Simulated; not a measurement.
Input (PBE0/def2-TZVPD):

Input:
```yaml
crystal:
  periodic: [false, false, false]
  atoms:
    - {symbol: Mg, position_ang: [-0.00000000, -0.00000000, -0.69576168]}
    - {symbol: O, position_ang: [0.00000000, 0.00000000, 1.04364252]}
basis:
  gaussian:
    orbitals: def2-TZVPD
hamiltonian:
  xc: {name: PBE0}
output: {forces: true}
```

End of the output:

```
integrals: 0.01 GiB planned
492 factors; their error is unknown
mean field: 0.15 GiB planned
mean field evaluation 1: about -7469.8480 eV, gradient 8.2e1 eV
mean field evaluation 2: about -7265.6923 eV, gradient 1.7e2 eV
mean field evaluation 4: about -7484.3735 eV, gradient 1.0e1 eV
mean field evaluation 8: about -7484.5858 eV, gradient 3.1e-1 eV
mean field evaluation 16: about -7484.6346 eV, gradient 1.0e-4 eV
mean field -7484.63462492 eV, -275.0552491982 hartree, gradient 9.1e-6 eV, S^2 0.000000; 0 other end points of the search recorded, 0 dependent functions left out
the calculation of the forces begins
reference -7484.63465257 eV, -275.0552502145 hartree; 10, 10 occupied and 65, 65 virtual orbitals, 492 factors
Total energy: -7484.63465257 eV, -275.0552502145 hartree
Atom 0 at    -0.000000    -0.000000    -0.695762 Å, force    -0.000000     0.000000     0.124213 eV/Å
Atom 1 at     0.000000     0.000000     1.043643 Å, force     0.000000    -0.000000    -0.124213 eV/Å
Dipole moment:     0.000000    -0.000000    -1.603400 e Å
```
